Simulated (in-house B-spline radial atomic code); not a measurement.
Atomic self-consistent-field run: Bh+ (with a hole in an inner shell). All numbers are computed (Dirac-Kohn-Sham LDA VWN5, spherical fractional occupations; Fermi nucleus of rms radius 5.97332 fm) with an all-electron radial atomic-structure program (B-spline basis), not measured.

In the input, a minus or plus after the letter marks the j = l - 1/2 or j = l + 1/2 subshell.

Command:
```bash
python run_scf.py task.json out
```
Settings (nuclear radius in fm, mass in u):
```
Z                107
configuration    1s2 2s2 2p6 3s2 3p6 3d10 4s2 4p6 4d10 4f-6 4f+7 5s2 5p6 5d10 5f14 6s2 6p6 6d5 7s2
hamiltonian      dirac
method           lda,vwn
spin_polarised   False
nucleus          fermi
rms_radius       5.97332
atomic_mass      270.13337
speed_of_light   137.035999084
```

Output (hartree, bohr):
```
 radial grid: 80 intervals, B-splines of order 8, outer radius 60 bohr

 iter        energy (Eh)    residual
    1      -41738.151649    3.05e+00
    2      -41742.720578    2.95e-01
    3      -41743.294107    1.20e-01
    4      -41743.334306    4.59e-02
    5      -41743.337456    7.99e-03
    6      -41743.337855    2.95e-03
    7      -41743.338187    1.53e-03
    8      -41743.338251    1.20e-04
    9      -41743.338252    1.12e-05
   10      -41743.338252    2.90e-07

 total energy                    -41743.33825
 kinetic                           56786.1753
 electron-nucleus                -112921.4309
 Hartree                           15010.0287
 exchange-correlation               -618.1113

 first-order corrections (not in the total)
   Gaunt                            74.1440
   retardation                      -7.6165
   frequency dependence             -2.0531
   self-energy                      68.2673
   Uehling                         -22.2224
   Wichmann-Kroll                    1.3640
   recoil                            0.0432

 orbital      occ     eigenvalue          <r>       <r^2>       <1/r>       r_max    small
 1s1/2      2.000     -6217.0546    0.0107071  0.00016545     165.982    0.005953  1.83e-01
 2s1/2      2.000     -1237.0050    0.0439698  0.00236932     43.7447     0.03782  4.46e-02
 2p1/2      2.000     -1202.7879    0.0345584  0.00155571     44.0867     0.02539  4.51e-02
 2p3/2      4.000      -894.8072    0.0470632  0.00270552     27.2112     0.03653  3.52e-02
 3s1/2      2.000      -328.2810     0.115785   0.0155283     15.5186      0.1081  1.56e-02
 3p1/2      2.000      -311.7703     0.107462   0.0136473      15.512     0.09879  1.57e-02
 3p3/2      4.000      -238.0897     0.129738    0.019618     11.0169      0.1205  1.27e-02
 3d3/2      4.000      -212.0677     0.110846   0.0144325     10.9211     0.09141  1.26e-02
 3d5/2      6.000      -198.7583     0.117057   0.0159669     10.1868     0.09686  1.20e-02
 4s1/2      2.000       -92.1199     0.248346   0.0698611     6.65319      0.2392  6.03e-03
 4p1/2      2.000       -84.1927     0.244123   0.0680982     6.56759      0.2336  5.95e-03
 4p3/2      4.000       -63.4516     0.285235   0.0924687     5.02985      0.2736  4.82e-03
 4d3/2      4.000       -51.0145     0.276992   0.0883744     4.86565      0.2595  4.60e-03
 4d5/2      6.000       -47.4934     0.288222   0.0954486     4.60418      0.2701  4.35e-03
 4f5/2      6.000       -31.1683     0.267713   0.0828159     4.38729      0.2219  4.01e-03
 4f7/2      7.000       -30.1475     0.272951   0.0859336     4.28989      0.2263  3.91e-03
 5s1/2      2.000       -23.1422     0.493838     0.27309     3.07944      0.4779  2.24e-03
 5p1/2      2.000       -19.6774     0.503705      0.2854     2.97592      0.4836  2.14e-03
 5p3/2      4.000       -13.8634     0.586861    0.386816     2.37161      0.5603  1.68e-03
 5d3/2      4.000        -8.7832     0.626577    0.445455     2.16573      0.5828  1.45e-03
 5d5/2      6.000        -7.9329     0.652899    0.483488     2.05601      0.6054  1.35e-03
 5f5/2      6.000        -2.0629     0.792919    0.738401     1.64919      0.6665  9.13e-04
 5f7/2      8.000        -1.9003     0.812951     0.77715     1.60547      0.6799  8.74e-04
 6s1/2      2.000        -4.1025       1.0399     1.20592     1.32956      0.9671  6.11e-04
 6p1/2      2.000        -2.9359      1.12405     1.41603     1.21495       1.025  5.22e-04
 6p3/2      4.000        -1.8553      1.36653     2.09666    0.955295       1.224  3.55e-04
 6d3/2      2.000        -0.5810      1.88231     4.10342    0.685081       1.528  1.82e-04
 6d5/2      3.000        -0.5033      2.01826     4.73024    0.635955       1.622  1.57e-04
 7s1/2      2.000        -0.5772      2.63132     7.76258    0.483645       2.309  9.26e-05
```

Cost of the run: 1.8 s on 1 thread of Arm Neoverse V1, with other jobs on the host.

For the Dirac Hamiltonian the kinetic term is c α·p + (β - 1)c².
